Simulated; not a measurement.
Results of a calculation; reference values are marked as such.
All-electron atom: Lu IV in [Kr] 4d10 4f14 5s2 5p4 6p2 (not the ground configuration).

Level of theory: Dirac Kohn-Sham, PBEsol, spin-unpolarised, spherical densities, finite nucleus; open shells fill j = l - 1/2 first; Fermi nuclear charge, rms radius 5.37 fm (a radial shooting solver on a logarithmic mesh with Libxc functionals).

Energy parts (hartree):
part                       energy
total                 -14570.2627
kinetic                16235.3262
electron-nucleus      -36134.6418
Hartree                 5625.2623
exchange-correlation    -296.2094

Orbitals (lengths in bohr, moments of r in powers of bohr):
| orbital | occ. | eigenvalue (hartree) | <r> | <1/r> | <r^2> | <r^4> |
|---|---|---|---|---|---|---|
| 1s1/2 | 2 | -2321.146 | 0.01933 | 82.16 | 0.0005125 | 7.083e-07 |
| 2s1/2 | 2 | -396.1605 | 0.08127 | 19.88 | 0.007866 | 0.0001077 |
| 2p1/2 | 2 | -378.2968 | 0.06741 | 19.85 | 0.005643 | 0.00006536 |
| 2p3/2 | 4 | -337.2514 | 0.07502 | 16.96 | 0.006852 | 0.00009206 |
| 3s1/2 | 2 | -90.91247 | 0.2122 | 7.288 | 0.05163 | 0.004030 |
| 3p1/2 | 2 | -82.99007 | 0.2020 | 7.207 | 0.04755 | 0.003584 |
| 3p3/2 | 4 | -74.23566 | 0.2163 | 6.461 | 0.05426 | 0.004622 |
| 3d3/2 | 4 | -60.75151 | 0.1899 | 6.352 | 0.04237 | 0.003188 |
| 3d5/2 | 6 | -58.83905 | 0.1942 | 6.173 | 0.04422 | 0.003447 |
| 4s1/2 | 2 | -19.28684 | 0.4782 | 3.052 | 0.2585 | 0.09742 |
| 4p1/2 | 2 | -16.05965 | 0.4853 | 2.942 | 0.2685 | 0.1081 |
| 4p3/2 | 4 | -14.06815 | 0.5182 | 2.681 | 0.3058 | 0.1402 |
| 4d3/2 | 4 | -8.75471 | 0.5414 | 2.460 | 0.3406 | 0.1893 |
| 4d5/2 | 6 | -8.39141 | 0.5530 | 2.396 | 0.3552 | 0.2060 |
| 4f5/2 | 6 | -1.87833 | 0.6927 | 1.869 | 0.6151 | 0.9485 |
| 4f7/2 | 8 | -1.82121 | 0.7045 | 1.840 | 0.6374 | 1.024 |
| 5s1/2 | 2 | -3.70235 | 1.145 | 1.169 | 1.471 | 3.158 |
| 5p1/2 | 2 | -2.77271 | 1.259 | 1.050 | 1.788 | 4.807 |
| 5p3/2 | 2 | -2.48816 | 1.349 | 0.9671 | 2.054 | 6.336 |
| 5d3/2 | 0 | -1.25746 | 1.806 | 0.7094 | 3.745 | 22.78 |
| 5d5/2 | 0 | -1.22788 | 1.845 | 0.6932 | 3.904 | 24.69 |
| 6s1/2 | 0 | -1.10118 | 2.682 | 0.4791 | 7.997 | 89.57 |
| 6p1/2 | 2 | -0.87152 | 3.046 | 0.4201 | 10.32 | 149.5 |
| 6p3/2 | 0 | -0.82110 | 3.200 | 0.3987 | 11.38 | 181.1 |

The highest occupied level is 6p1/2 at -23.715 eV. The configuration is held as typed, so some empty levels lie below it. The density falls to 0.001 e/bohr^3 at r = 4.44 bohr.

Cost: the calculation behind this took 0.24 s on one thread (processor not recorded).
